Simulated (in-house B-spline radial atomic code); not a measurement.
Spin-orbit splittings of orbital energies (j = l + 1/2 less j = l - 1/2) and ratios of mean radii (lower j over upper j) along the 90-electron series, configuration [Rn] 5f4. Computed with a radial B-spline atomic code at the basis-set limit: Dirac-Hartree-Fock, average of the configuration, finite nuclei.

For ions that NIST doesn't list, the configuration is carried over from the isoelectronic series.

| ion | Z | splitting of 5p (eV) | radius ratio of 5p | splitting of 5d (eV) | radius ratio of 5d | splitting of 4f (eV) | radius ratio of 4f |
| --- | --- | --- | --- | --- | --- | --- | --- |
| U2+ | 92 | 55.281 | 0.90279 | 8.3966 | 0.96864 | 11.221 | 0.98512 |
| Np3+ | 93 | 59.725 | 0.90106 | 9.1171 | 0.96851 | 12.006 | 0.9849 |
| Pu4+ | 94 | 64.483 | 0.89938 | 9.8995 | 0.96846 | 12.832 | 0.98467 |
| Am5+ | 95 | 69.574 | 0.89769 | 10.739 | 0.96842 | 13.699 | 0.98443 |
| Cm6+ | 96 | 75.014 | 0.89599 | 11.634 | 0.96836 | 14.609 | 0.98418 |
| Bk7+ | 97 | ? | ? | ? | ? | ? | ? |
| Cf8+ | 98 | 86.997 | 0.89247 | 13.595 | 0.96819 | 16.564 | 0.98366 |
| Es9+ | 99 | 93.582 | 0.89063 | 14.663 | 0.96807 | 17.611 | 0.9834 |
| Fm10+ | 100 | 100.59 | 0.88874 | 15.791 | 0.96792 | 18.706 | 0.98313 |
| Md11+ | 101 | ? | ? | ? | ? | ? | ? |
| No12+ | 102 | 115.96 | 0.88476 | 18.235 | 0.96755 | 21.047 | 0.98256 |
| Lr13+ | 103 | 124.38 | 0.88267 | 19.554 | 0.96732 | 22.296 | 0.98228 |
| Rf14+ | 104 | 133.31 | 0.8805 | 20.94 | 0.96708 | 23.599 | 0.98198 |
| Db15+ | 105 | 142.8 | 0.87826 | 22.395 | 0.96682 | 24.957 | 0.98168 |
| Sg16+ | 106 | 152.88 | 0.87594 | 23.922 | 0.96654 | 26.372 | 0.98138 |
| Bh17+ | 107 | 163.57 | 0.87354 | 25.522 | 0.96624 | 27.846 | 0.98107 |
| Hs18+ | 108 | 174.91 | 0.87105 | 27.197 | 0.96593 | 29.38 | 0.98075 |
| Mt19+ | 109 | 186.93 | 0.86849 | 28.95 | 0.9656 | 30.976 | 0.98043 |
| Ds20+ | 110 | 199.69 | 0.86583 | 30.783 | 0.96525 | 32.635 | 0.98011 |
| Rg21+ | 111 | 213.22 | 0.86308 | 32.697 | 0.96489 | 34.359 | 0.97978 |
| Cn22+ | 112 | 227.57 | 0.86024 | 34.696 | 0.96452 | 36.149 | 0.97945 |
| Fl24+ | 114 | ? | ? | ? | ? | ? | ? |
| Mc25+ | 115 | 276.07 | 0.85109 | 41.223 | 0.96332 | 41.933 | 0.97842 |
| Lv26+ | 116 | 294.23 | 0.84783 | 43.582 | 0.9629 | 44.004 | 0.97807 |
| Ts27+ | 117 | 313.51 | 0.84445 | 46.039 | 0.96247 | 46.15 | 0.97771 |
| Og28+ | 118 | 333.98 | 0.84095 | 48.593 | 0.96202 | 48.371 | 0.97735 |

Question: Fill in the row of Bk7+.

Answer: splitting of 5p (eV): 80.816; radius ratio of 5p: 0.89425; splitting of 5d (eV): 12.586; radius ratio of 5d: 0.96829; splitting of 4f (eV): 15.564; radius ratio of 4f: 0.98393.

Question: Fill in the row of Md11+.

Answer: splitting of 5p (eV): 108.04; radius ratio of 5p: 0.88678; splitting of 5d (eV): 16.981; radius ratio of 5d: 0.96774; splitting of 4f (eV): 19.851; radius ratio of 4f: 0.98285.

Question: Fill in the row of Fl24+.

Answer: splitting of 5p (eV): 258.93; radius ratio of 5p: 0.85425; splitting of 5d (eV): 38.957; radius ratio of 5d: 0.96373; splitting of 4f (eV): 39.935; radius ratio of 4f: 0.97877.

Question: With what power of Z does the column «splitting of 4f (eV)» change over this range?

Answer: A fit of the logarithm of its size against log Z from Z = 92 to 118 has slope 5.86. An unscreened hydrogenic electron would give 4 at low Z; screening and relativity both raise the apparent power.

Time and hardware: 26 timed runs behind this needed 0.7 to 3.6 s of wall time each (median 1.6 s), on one thread (processor not recorded).
